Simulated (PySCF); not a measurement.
Here is a job for PySCF.
```python
from pyscf import gto, scf

mol = gto.Mole()
mol.atom = '''
    O     1.347904   -0.498573    0.009237
    B     0.126235   -0.046693    0.000865
    O    -0.946456   -0.915612   -0.001457
    O    -0.122787    1.311112   -0.005870
    H    -1.813159   -0.506187   -0.007750
    H    -1.047306    1.564238   -0.011852
'''
mol.basis = '6-31g**'
mol.charge = 0
mol.spin = 1
mol.verbose = 5
mol.build()

mf = scf.UHF(mol)
mf.kernel()
mf.analyze()
```

Question: What HOMO energy does HF/6-31G** run with PySCF give?

Answer: -13.83 eV

Question: Predict the nuclear repulsion energy from HF/6-31G**.

Answer: 108.0448 Eh

Question: What is the computed number of basis functions (HF/6-31G**)?

Answer: 66

These values belong to the state on which the SCF converged, which isn't shown to be the lowest.
